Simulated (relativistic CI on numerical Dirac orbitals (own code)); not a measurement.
Method of calculation: Dirac-Coulomb-Breit CI, separate exchange-only KLI orbitals for each configuration, QED by a radiative potential, unscaled Slater integrals (own radial code, finite nucleus).

The strongest absorption lines from the ground level of an ion, among the configurations computed and to levels below about 22200 eV (vacuum wavelength in Å, gf): 0.7338 (0.64), 0.8009 (1.3), 0.8013 (1.5), 0.8014 (0.66), 0.8272 (0.6), 0.9633 (1.6), 0.9668 (2.1), 0.9669 (2.7).

Question: Which ion is it?
A. Cf⁸⁹⁺
B. Rn⁷⁷⁺
C. Rn⁷⁵⁺
D. Hg⁷¹⁺

Answer: B. Rn⁷⁷⁺ has 9 electrons and the ground level 2s2 2p5 2P°_3/2; the strongest line goes to 2s2 2p4 3d 2D_5/2. The pattern of lines fixes the number of electrons, and along that sequence the line energies rise steadily with the charge (about as its square where n changes within one kind of shell, about linearly where n is kept but much faster in heavy ions where fine structure, which grows about as Z⁴, sets the gap, and irregularly where shells cross), which fixes Z. Configurations outside the model, such as inner-shell arrays, can give stronger lines. At this charge energies of transitions that change n are usually good to better than 1 %, and those within a shell (Δn = 0) to a few per cent.

LS names give the leading component of a level, which can be under half, so a name can repeat, a term be missing and a line seem to break the LS rules.

Cost: the calculation behind this needed 0.42 s of wall time on one thread (processor not recorded).
